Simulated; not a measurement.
Values are calculated unless marked as measured or tabulated.
Tb+, 64 electrons, occupied as [Xe] 4f9 6s1. Level of theory: scalar-relativistic Kohn-Sham, SOGGA, spin-polarised, spherical densities, finite nucleus; open shells are filled with parallel spins first (spin-orbit coupling, left out, can overturn this in heavy ions); Fermi nuclear charge, rms radius 5.06 fm (a radial shooting solver on a logarithmic mesh with Libxc functionals).

Local quantities along the radius. ELF = 1/(1 + alpha^2) is the electron localisation function; alpha = (tau - tau_W)/tau_unif compares the Pauli kinetic energy density with that of the uniform gas (summed over spins). tau is taken from the large components.

r (bohr)	ELF	alpha
0.001048	0.999	0.02395
0.00122	0.999	0.02434
0.001432	0.999	0.02498
0.001667	0.999	0.02584
0.001941	0.999	0.02700
0.00226	0.999	0.02852
0.002631	0.999	0.03051
0.003062	0.999	0.03310
0.003565	0.999	0.03648
0.004184	0.998	0.04121
0.00487	0.998	0.04723
0.00567	0.997	0.05539
0.006601	0.996	0.06667
0.007684	0.993	0.08260
0.008946	0.989	0.1057
0.01041	0.981	0.1402
0.01222	0.963	0.1965
0.01423	0.927	0.2813
0.01656	0.853	0.4151
0.01928	0.722	0.6207
0.02245	0.548	0.9079
0.02613	0.400	1.226
0.03042	0.330	1.425
0.0357	0.353	1.352
0.04156	0.459	1.086
0.04838	0.600	0.8161
0.05633	0.707	0.6440
0.06557	0.744	0.5859
0.07634	0.704	0.6490
0.08887	0.573	0.8629
0.1043	0.401	1.222
0.1214	0.339	1.395
0.1413	0.427	1.159
0.1645	0.601	0.8151
0.1916	0.722	0.6210
0.223	0.732	0.6058
0.2596	0.590	0.8340
0.3047	0.311	1.490
0.3547	0.236	1.800
0.4129	0.424	1.165
0.4807	0.658	0.7210
0.5596	0.724	0.6167
0.6514	0.665	0.7097
0.7584	0.511	0.9791
0.89	0.354	1.350
1.036	0.338	1.400
1.206	0.448	1.109
1.404	0.571	0.8666
1.635	0.598	0.8196
1.903	0.505	0.9908
2.215	0.315	1.474
2.6	0.159	2.303
3.027	0.140	2.482
3.523	0.269	1.647
4.102	0.551	0.9036
4.775	0.770	0.5460
5.559	0.859	0.4055
6.472	0.869	0.3885
7.595	0.783	0.5271
8.841	0.487	1.027
10.29	0.103	2.944

On this mesh the ELF has minima near r = 0.030, 0.12, 0.35, 1.0, 3.0 bohr, which separate the shells, and maxima near 0.066 (0.74), 0.22 (0.73), 0.56 (0.72), 1.6 (0.60), 6.5 (0.87).

The run behind this took 0.27 s (wall time) on one thread of Arm Neoverse V2. The host was shared with other jobs.
